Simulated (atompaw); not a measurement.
Logarithmic derivatives: Ga, PAW (atompaw)

- Element: gallium
- Generator: atompaw 4.2.0.5
- Type: PAW
- Functional: PBE
- Relativity: scalar-relativistic
- Frozen core: [Ar] 3d10
- Valence charge: 3
- Reference configuration: 4s2 4p1
- Partial waves: 4s (bound): rc 2.10 bohr; 4s channel at 2.55 Ry: rc 2.25 bohr; 4p (bound): rc 1.85 bohr; 4p channel at 1.8 Ry: rc 1.85 bohr; 4d channel at 0.3 Ry: rc 2.25 bohr; 4d channel at 2.55 Ry: rc 2.25 bohr
- Local potential: troulliermartins scheme with l = 3 at 0 Ry, radius 1.55 bohr
- Core correction: smooth core density matched at 1.85 bohr
- Augmentation charge: sinc compensation charge, radius 1.90 bohr; PAW radius 2.25 bohr; waves and projectors: custom rrkj gramschmidtortho

The phase is arctan(r·u′/u) with u = r·R(r), unwrapped; energies in Ry, scanned from -3 to 5 Ry. A pole is an energy at which the radial function vanishes at the test radius. The pseudo phase is shifted by a multiple of π to meet the all-electron one at the reference energy, and phase errors are pseudo minus all-electron; the curves can meet again beyond the range given. Levels narrower than the energy grid can be missing from the lists of poles.

```json
{"channel": "s", "radius (bohr)": "2.25", "reference energy (Ry)": "-0.66", "poles, all-electron": "1.40", "poles, pseudo": "1.34, 1.50", "unbroken range about the reference energy with phases within 0.05 rad": "below 1.4", "phase error 1 Ry above the reference energy (rad)": "-0.001"}
{"channel": "p", "radius (bohr)": "2.25", "reference energy (Ry)": "-0.19", "poles, all-electron": "2.71", "poles, pseudo": "2.71", "unbroken range about the reference energy with phases within 0.05 rad": "the whole range", "phase error 1 Ry above the reference energy (rad)": "-0.000"}
{"channel": "d", "radius (bohr)": "2.25", "reference energy (Ry)": "0.30", "poles, all-electron": "-1.32", "poles, pseudo": "-0.56", "unbroken range about the reference energy with phases within 0.05 rad": "above -0.4", "phase error 1 Ry above the reference energy (rad)": "+0.007"}
```

Note: ghost state, extra bound levels that the all-electron valence spectrum of the same l lacks: d at -8.2 eV. A true bound ghost makes a file unfit for plane-wave use.

Phases in the s channel:

```tsv
E (Ry)	all-electron	pseudo
-3.00	1.227	1.226
-2.52	1.166	1.165
-2.04	1.065	1.063
-1.56	0.861	0.860
-1.08	0.346	0.345
-0.60	-0.625	-0.625
-0.12	-1.167	-1.167
0.36	-1.381	-1.382
0.84	-1.491	-1.493
1.32	-1.561	-1.566
1.80	-1.613	-4.753
2.28	-1.657	-4.798
2.76	-1.698	-4.840
3.24	-1.743	-4.884
3.72	-1.796	-4.936
4.20	-1.865	-5.003
4.68	-1.970	-5.103
```

Run time: the atompaw run behind this needed 9.7 s of wall time on one thread (processor not recorded).
